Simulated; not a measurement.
```yaml
crystal:
  periodic: [false, false, false]
  atoms:
    - {symbol: C, position_ang: [4.235792, 1.907562, 0.868546]}
    - {symbol: C, position_ang: [3.827351, 0.439081, 0.971651]}
    - {symbol: C, position_ang: [2.446362, 0.133043, 0.377475]}
    - {symbol: C, position_ang: [2.081895, -1.349799, 0.509909]}
    - {symbol: C, position_ang: [0.746838, -1.752851, -0.132892]}
    - {symbol: C, position_ang: [-0.481584, -1.142321, 0.553535]}
    - {symbol: C, position_ang: [-1.628713, -0.841038, -0.408341]}
    - {symbol: C, position_ang: [-2.857033, -0.229839, 0.285527]}
    - {symbol: C, position_ang: [-2.590357, 1.075511, 1.038813]}
    - {symbol: C, position_ang: [-3.884245, 1.703718, 1.561365]}
    - {symbol: O, position_ang: [-1.892404, 1.943717, 0.140730]}
    - {symbol: C, position_ang: [-1.282432, 3.055865, 0.750393]}
    - {symbol: O, position_ang: [-1.969196, -2.055947, -1.075154]}
    - {symbol: C, position_ang: [-2.635044, -1.884135, -2.301666]}
    - {symbol: O, position_ang: [0.619321, -3.174944, -0.089520]}
    - {symbol: C, position_ang: [0.927258, -3.818809, -1.299026]}
    - {symbol: O, position_ang: [2.425659, 0.494600, -1.010764]}
    - {symbol: C, position_ang: [1.571415, 1.567721, -1.339307]}
    - {symbol: H, position_ang: [5.242447, 2.080408, 1.298980]}
    - {symbol: H, position_ang: [4.263028, 2.229974, -0.191493]}
    - {symbol: H, position_ang: [3.524427, 2.569107, 1.406907]}
    - {symbol: H, position_ang: [4.572444, -0.197149, 0.445999]}
    - {symbol: H, position_ang: [3.830373, 0.108549, 2.033162]}
    - {symbol: H, position_ang: [1.688854, 0.748029, 0.922657]}
    - {symbol: H, position_ang: [2.884492, -1.949500, 0.028779]}
    - {symbol: H, position_ang: [2.070275, -1.635951, 1.583658]}
    - {symbol: H, position_ang: [0.772879, -1.409524, -1.192918]}
    - {symbol: H, position_ang: [-0.818394, -1.852420, 1.338651]}
    - {symbol: H, position_ang: [-0.205148, -0.196793, 1.061822]}
    - {symbol: H, position_ang: [-1.261692, -0.104101, -1.164544]}
    - {symbol: H, position_ang: [-3.643287, -0.035628, -0.475249]}
    - {symbol: H, position_ang: [-3.273022, -0.976342, 0.994743]}
    - {symbol: H, position_ang: [-1.922917, 0.862704, 1.912919]}
    - {symbol: H, position_ang: [-4.554922, 1.960152, 0.715968]}
    - {symbol: H, position_ang: [-3.693648, 2.625526, 2.146052]}
    - {symbol: H, position_ang: [-4.417187, 0.994620, 2.225883]}
    - {symbol: H, position_ang: [-0.690367, 3.578286, -0.026763]}
    - {symbol: H, position_ang: [-2.016039, 3.782683, 1.172659]}
    - {symbol: H, position_ang: [-0.589475, 2.753020, 1.574751]}
    - {symbol: H, position_ang: [-2.761795, -2.887947, -2.753687]}
    - {symbol: H, position_ang: [-3.648252, -1.425617, -2.195983]}
    - {symbol: H, position_ang: [-2.050175, -1.247162, -3.010763]}
    - {symbol: H, position_ang: [0.812804, -4.909314, -1.134540]}
    - {symbol: H, position_ang: [1.976272, -3.630662, -1.641001]}
    - {symbol: H, position_ang: [0.234602, -3.512972, -2.120584]}
    - {symbol: H, position_ang: [0.508697, 1.376976, -1.056717]}
    - {symbol: H, position_ang: [1.619686, 1.701820, -2.438758]}
    - {symbol: H, position_ang: [1.884146, 2.528084, -0.861883]}
basis:
  gaussian: {orbitals: "6-31++G**", final_grid: {core_spheres: 1, valence_spheres: 1, degree: 5}}
hamiltonian: {xc: {name: r2SCAN}}
accuracy: high
scf: {lower_state_search: off}
output: {forces: true}
```

```sh
$ dft run in.yaml --threads 2 --pin off --events-out ev --progress --plain --max-ram 22528MiB --backend cuda --devices 0, --max-vram 18GiB
```

Shortened log:

```
Functional definition: r2SCAN
11866 factors; integrals over basis functions are off by at most 1.2e-7 eV
mean field evaluation 1: about -23138.7297 eV, gradient 1.3e2 eV
mean field evaluation 2: about -23045.3608 eV, gradient 2.2e2 eV
mean field evaluation 4: about -23182.1605 eV, gradient 1.3e1 eV
mean field evaluation 8: about -23182.5861 eV, gradient 5.2e-1 eV
mean field evaluation 16: about -23032.6497 eV, gradient 2.5e0 eV
mean field evaluation 32: about -23032.7742 eV, gradient 1.5e-2 eV
mean field evaluation 64: about -23032.7743 eV, gradient 2.2e-6 eV
mean field -23032.77425274 eV, -846.4388416131 hartree, gradient 9.9e-8 eV, S^2 0.000000; 0 other end points of the search recorded, 0 dependent functions left out
reference -23032.77425275 eV, -846.4388416135 hartree; 73, 73 occupied and 449, 449 virtual orbitals, 11866 factors
Total energy: -23032.77425275 eV, -846.4388416135 hartree
Atom 0 force    -1.825245    -8.891963     0.646932 eV/Å
Atom 1 force    -6.540110     7.986659    -6.573812 eV/Å
Atom 2 force    18.547814   -10.713483    -9.310718 eV/Å
Atom 3 force    -7.018424     8.615086    -9.362529 eV/Å
Atom 4 force     5.702926    -2.280241     3.308801 eV/Å
Atom 5 force     3.474333     4.672129   -31.454036 eV/Å
Atom 6 force     2.768143     0.183942    10.342796 eV/Å
Atom 7 force     7.101447     2.754720    -1.018102 eV/Å
Atom 8 force    -9.006405    -2.840076    -3.701843 eV/Å
Atom 9 force     5.777451    -3.984935    -4.733372 eV/Å
Atom 10 force    -1.630324    -2.468745     6.467506 eV/Å
Atom 11 force     2.638709     1.647595    -1.002016 eV/Å
Atom 12 force     1.007708     6.600033     2.289605 eV/Å
Atom 13 force    -1.351517     1.466798    -0.624450 eV/Å
Atom 14 force     3.809378     4.800780    -4.064264 eV/Å
Atom 15 force    -1.163587    -2.525985     1.768474 eV/Å
Atom 16 force    -7.737034     3.807938     9.452646 eV/Å
Atom 17 force     3.867780    -4.202474    -0.545400 eV/Å
Atom 18 force    -4.527729    -0.765512    -1.663681 eV/Å
Atom 19 force    -0.884776    -1.128999     2.207966 eV/Å
Atom 20 force     2.728331    -1.755982    -1.085599 eV/Å
Atom 21 force    -3.725373     2.761176     2.088151 eV/Å
Atom 22 force    -0.299083     0.459387    -2.364255 eV/Å
Atom 23 force     0.466003     5.125830     0.655050 eV/Å
Atom 24 force    -4.142131     2.146399     1.707203 eV/Å
Atom 25 force     1.327149    -2.021681    -2.009571 eV/Å
Atom 26 force    -0.848130     3.331178     3.574399 eV/Å
Atom 27 force     1.775290     1.767874    -2.732871 eV/Å
Atom 28 force   -22.560692    -1.514377    22.718424 eV/Å
Atom 29 force     0.222088    -2.123438     3.269856 eV/Å
Atom 30 force     3.378617    -1.231360     2.564701 eV/Å
Atom 31 force     3.122210     3.279862    -2.785592 eV/Å
Atom 32 force    -0.681071     2.136503    -2.822494 eV/Å
Atom 33 force     4.493850    -1.702061     4.104349 eV/Å
Atom 34 force    -0.494144    -3.306815    -2.296524 eV/Å
Atom 35 force     2.188104     2.827089    -2.450048 eV/Å
Atom 36 force    -3.109735    -2.777833     2.778361 eV/Å
Atom 37 force     3.042678    -3.873390    -1.821574 eV/Å
Atom 38 force    -3.965685     0.666177    -4.335585 eV/Å
Atom 39 force     0.001708     2.443837     1.204712 eV/Å
Atom 40 force     4.321188    -1.199129     0.686608 eV/Å
Atom 41 force    -1.851330    -1.737003     2.977542 eV/Å
Atom 42 force     0.141843     5.785422    -0.277441 eV/Å
Atom 43 force    -4.715917    -0.200373     1.939718 eV/Å
Atom 44 force     2.618181     0.082830     4.668054 eV/Å
Atom 45 force     3.379790    -5.872199     3.992260 eV/Å
Atom 46 force     0.491873    -1.639880     3.956343 eV/Å
Atom 47 force    -0.316148    -4.591308    -0.334681 eV/Å
Dipole moment:    -0.183281     0.418568    -0.368246 e Å
Checks for a lower state left out: stability, starts, cluster_reference, orbital_swaps, neighbouring_geometries, increment
```

In this input the integration grid is far too coarse. The calculation finished and met its thresholds. The result belongs to that input, not to the species as meant.

The 6-31G sets use Cartesian d functions.

Run time: the calculation behind this (48 atoms in its input) took 25 s on one NVIDIA H100 GPU, with 2 threads of AMD EPYC 7R13. The host and GPU were shared, and the program was a development build.
